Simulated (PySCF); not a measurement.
H3Al, charge +1, doublet, at a pyramidal GFN2-xTB geometry of the parent state, the anion (such geometries of metal compounds can be far from the true shape) (a state made from the parent by changing its charge; the spin is typed, not shown lowest).

Here is a job for PySCF.
```python
from pyscf import gto, scf, dft

mol = gto.M(
    atom='''
Al   -0.12972065   -0.01446946    0.05836432
H     1.19133358   -0.37622840    1.03675527
H     0.28965596    1.51791039   -0.49772732
H     0.20537886   -0.95357897   -1.29776411
''',
    basis='sto-3g',
    charge=1,
    spin=1,
    verbose=4,
)

mf = dft.UKS(mol)
mf.xc = 'camb3lyp'
mf.kernel()
```

Question: What Mulliken (on the basis functions themselves) charges does CAMB3LYP/STO-3G (PySCF) give?

Answer: Al 0.98, two H 0.06 each, one H -0.10. The three H are equivalent in this geometry, but the SCF solution breaks the symmetry, so which H differs is arbitrary.

Question: What total energy does CAMB3LYP/STO-3G give?

Answer: -240.8487 Eh

These values belong to the state on which the SCF converged, which isn't shown to be the lowest.
